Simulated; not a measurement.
Results of a calculation; reference values are marked as such.
Task: Spin polarisation of the 3p3 shell in the chlorine ion Cl2+. Start: [Ne] 3s2 3p(up 1.5, down 1.5); electrons of 3p are moved from spin down to spin up, other shells keep equal spins. Code: a radial shooting solver on a logarithmic mesh with Libxc functionals. Model: scalar-relativistic Kohn-Sham, BLYP, spin-polarised, spherical densities, finite nucleus; Fermi nuclear charge, rms radius of each element as measured or else 0.836 A^(1/3) + 0.57 fm. Estimate the energy gained and the exchange splitting at a moment of 3 Bohr magnetons.

Result: At moment 3 the spin-polarisation energy is -2.614 eV and the 3p exchange splitting 3.360 eV, that is 1.120 eV per Bohr magneton; E = -I m^2/4 would give I = 1.162 eV.

Run times: of two timed runs behind this, the shorter took 0.19 s of wall time and the longer 0.21 s, on one thread (processor not recorded).
